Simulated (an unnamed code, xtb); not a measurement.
Isomers of C2H2NSi+ in order of energy

5 gas-phase structures of C2H2NSi+, found in a search over its isomers (lower ones may exist). Each was relaxed with GFN2-xTB:

A. `C#C[N+]#[SiH]`, a singlet
B. `C=C=[N+]=[Si]`, a singlet
C. a singlet given by its coordinates
D. `C#C[NH+]=[Si]`, a singlet
E. a singlet given by its coordinates

E (Å):

```xyz
6

C    -2.7794    2.3230   -0.1431
C    -2.5881    1.0514    0.2064
N    -2.8173    3.4789   -0.3381
Si   -1.3739   -0.1054   -0.5116
H    -3.2306    4.2470   -0.8244
H    -3.2394    0.6929    1.0012
```

Close contacts (Å): C1–C2 1.33, C1–N3 1.17, C2–Si4 1.82, C2–H6 1.09, N3–H5 1.00.

C (Å):

```xyz
6

C    -2.5919    2.0225   -0.0434
C    -1.7135    2.8149    0.3060
N    -3.5059    1.1999   -0.4063
Si   -0.4340    3.9745    0.7904
H    -4.2273    1.4798   -1.0576
H    -3.5226    0.2526   -0.0525
```

Close contacts (Å): C1–C2 1.23, C1–N3 1.28, C2–Si4 1.79, N3–H5 1.01, N3–H6 1.01.

Which do you expect lowest at r2SCAN-D4/def2-SVP, and how would the others follow?

Calculated order at r2SCAN-D4/def2-SVP: B (0.0), E (15.9), C (16.4), D (34.9), A (72.2) kcal/mol. Less than 1 kcal/mol parts E and C, so the order within that pair means little.

Energies above the lowest of each column, in kcal/mol; the last columns are at PBE0-D3(BJ)/pcseg-1 geometries and were run for some of them only (a dash: not run or not comparable):

```csv
structure,GFN2-xTB,HF/STO-3G,r2SCAN-D4/def2-SVP,PBE0-D3(BJ)/pcseg-1,CCSD(T)/def2-TZVPP
B,0.0,0.0,0.0,0.0,0.0
E,20.6,27.6,15.9,13.6,13.5
C,21.5,21.7,16.4,15.4,15.8
D,20.2,15.6,34.9,–,–
A,24.7,99.4,72.2,–,–
```

Every level run on B puts it lowest or level with the lowest. Frequencies (PBE0-D3(BJ)/pcseg-1) were run for B, C, E alone.

Over these structures GFN2-xTB departs from r2SCAN-D4/def2-SVP by 16.5 kcal/mol on average once a common shift is removed. The r2SCAN-D4/def2-SVP energy: about 2.7 s on a shared host (unnamed code, xtb 6.7.1).

Hardware for the timed runs behind this: 2 threads of AMD EPYC (Zen 3). The machines were shared with other jobs. The unnamed code was a development build.
